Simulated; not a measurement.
Basis sets compared for Ag(IH)(OH) (C3H5AgN2O). Charge 0, multiplicity 1. Geometry r2SCAN-D4/def2-SVP. The program on 4 threads of Arm Neoverse V2 on a shared host; times are rough, and most runs start from earlier orbitals.

```xyz
12

Ag    0.053    2.192    0.483
C    -0.001    0.234    0.005
C    -0.144   -1.721   -1.172
C     0.027   -2.048    0.141
N    -0.156   -0.338   -1.220
N     0.110   -0.847    0.823
O     0.090    4.132    0.828
H    -0.267    0.216   -2.061
H    -0.255   -2.346   -2.054
H     0.094   -3.015    0.631
H     0.239   -0.751    1.823
H     0.210    4.292    1.774
```

In the def2 sets Ag takes a core potential; there is no spin–orbit coupling. No other spin state of charge 0 was run.

Binding counts from free atoms (Ag doublet, C triplet, N quartet, O triplet, H doublet) in the same basis, without a counterpoise term.

| level | functions | energy (Eh) | HOMO (eV) | LUMO (eV) | binding per atom (eV) | wall time |
| --- | --- | --- | --- | --- | --- | --- |
| PBE-D4/def2-SVP | 140 | -448.4674 | -3.97 | -1.14 | 4.37 | 1.5 s |
| PBE0-D4/def2-SVP | 140 | -448.4486 | -5.29 | -0.26 | 4.20 | 1.9 s |

Q: Estimate the rows for PBE-D4/def2-TZVP (with forces), PBE0-D4/def2-TZVP.

A: 
| level | functions | energy (Eh) | HOMO (eV) | LUMO (eV) | binding per atom (eV) | wall time |
| --- | --- | --- | --- | --- | --- | --- |
| PBE-D4/def2-TZVP (with forces) | 256 | -448.8479 | -4.25 | -1.31 | 4.32 | 2.9 s |
| PBE0-D4/def2-TZVP | 256 | -448.8251 | -5.58 | -0.40 | 4.15 | 4.2 s |
